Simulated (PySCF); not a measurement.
**Electric field gradients of `C[P+](C)(C)[S-]->[Au][SiH3]`, C3H12AuPSSi**

Bonds: Au1-S2, Au1-Si16, S2-P3, P3-C4, P3-C5, P3-C6. C4 carries H7, H8, H9; C5 carries H10, H11, H12; C6 carries H13, H14, H15; Si16 carries H17, H18, H19.

Method: field gradients with picture change at PBE0/pcSseg-1 (x2c-TZVPall-2c with s functions decontracted on Au, pcSseg-1 with s functions decontracted on S, pcSseg-1 with s functions decontracted on Si, pcSseg-1 with s functions decontracted on P), spin–orbit X2C-1e with SNSO screening, isolated molecule, Gaussian nuclear model, PBE0-D3(BJ)/def2-SVP geometry; PySCF 2.14.0.

Quadrupole moments (barn): 197Au 0.547, 33S -0.0678. Density functionals give field gradients at transition metals only roughly, most of all for d10 centres.

Question: Give Vzz, the asymmetry η and eQq/h.

Answer: 
```csv
nucleus,atoms,Vzz (au),η,eQq/h (MHz)
197Au,Au1,-5.528,0.20,-710.5
33S,S2,2.249,0.52,-35.8
```

Question: Where would the pure NQR of 197Au at Au1 lie?

Answer: I = 3/2: ν = ½|eQq/h|(1 + η²/3)^½ = 358 MHz, an estimate for the free molecule; solids mostly lie some per cent lower.

Question: What do the heavy atoms' gradients become without picture change?

Answer: 
| atoms | with picture change | without |
| --- | --- | --- |
| Au1 | -5.528 | -7.622 |

Vzz in au. Without picture change the untransformed operator acts on decoupled orbitals, whose amplitude near the nucleus is too large.

Run time: the PySCF run behind this (19 atoms in its input) took 17 min (wall time) on one thread of Arm Neoverse V2, with a peak memory of 2.6 GiB. The host was shared, so the time is rough.
